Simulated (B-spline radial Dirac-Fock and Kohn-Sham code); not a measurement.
# Isotope-shift constants of the inner levels of Ra²⁺

System: the Ra²⁺ ion, configuration [Xe] 4f14 5d10 6s2 6p6.

The run's input, task.json:

```json
{"items": [{
  "Z": 88,
  "q": 2,
  "cfg": [[1, 0, 2], [2, 0, 2], [2, 1, 6], [3, 0, 2], [3, 1, 6], [3, 2, 10], [4, 0, 2], [4, 1, 6], [4, 2, 10], [4, 3, 14], [5, 0, 2], [5, 1, 6], [5, 2, 10], [6, 0, 2], [6, 1, 6]],
  "A": 226,
  "rrms": 5.7211,
  "do": "isoshift",
  "isotopes": [[208, 208.001855012, 5.585], [209, 209.001994902, 5.5853], [210, 210.000475406, 5.5917], [211, 211.000893049, 5.5929], [212, 211.999786619, 5.5991], [213, 213.000370971, 5.602], [214, 214.00009956, 5.6079], [220, 220.011027542, 5.6683], [221, 221.013917293, 5.6795], [222, 222.015373371, 5.6874], [223, 223.018500648, 5.6973], [224, 224.020210361, 5.7046], [225, 225.023610502, 5.715], [226, 226.025408186, 5.7211], [227, 227.029176205, 5.7283], [228, 228.031068574, 5.737], [229, 229.034956703, 5.7455], [230, 230.037054776, 5.7551], [232, 232.043475267, 5.7714]]
}]}
```

Launch: `python xray2_run.py task.json out`

Level of theory: first-order field-shift and mass-shift constants from Dirac-Fock ground and hole states with a Fermi nucleus; the mass shift has no relativistic recoil terms; a B-spline atomic structure program. A binding energy shifts by δE = F·δ⟨r²⟩ + (K_N + K_S)·δ(1/M); F is taken for a change of radius at fixed skin thickness and so holds the higher radial moments.

```tsv
level	F (meV/fm²)
K (1s)	-2860
L1 (2s)	-463.9
L2 (2p1/2)	-23.50
L3 (2p3/2)	16.80
M1 (3s)	-108.6
M2 (3p1/2)	-5.890
M3 (3p3/2)	5.085
M4 (3d3/2)	4.775
M5 (3d5/2)	4.468
```

The mass shift is not given and not included below: at this Z its relativistic corrections are large. It matters little for K lines but can be comparable with the field shift of L lines.

Field shifts alone in meV from A = 226 (mass 226.0254 u, rms radius 5.7211 fm); radii from Angeli and Marinova (2013).

```csv
A,mass (u),radius (fm),Kα1,Kα2,Kβ1,Lα1
208,208.0019,5.585,+4427.3,+4365.2,+4409.2,-19.0
209,209.0020,5.5853,+4417.6,+4355.7,+4399.6,-18.9
210,210.0005,5.5917,+4211.8,+4152.8,+4194.6,-18.1
211,211.0009,5.5929,?,?,?,?
213,213.0004,5.602,+3880.1,+3825.7,+3864.3,-16.6
222,222.0154,5.6874,+1106.2,+1090.7,+1101.7,-4.7
223,223.0185,5.6973,+781.9,+770.9,+778.7,-3.4
225,225.0236,5.715,+200.7,+197.9,+199.9,-0.9
229,229.0350,5.7455,-805.0,-793.7,-801.7,+3.5
232,232.0435,5.7714,-1663.2,-1639.9,-1656.4,+7.1
```

**Question.** What are the shifts for A = 211?

**Answer.** Kα1 +4173.2 meV; Kα2 +4114.7 meV; Kβ1 +4156.2 meV; Lα1 -17.9 meV.

Values without a named source are computed, but for edge energies of neutral atoms, which are taken from tables.
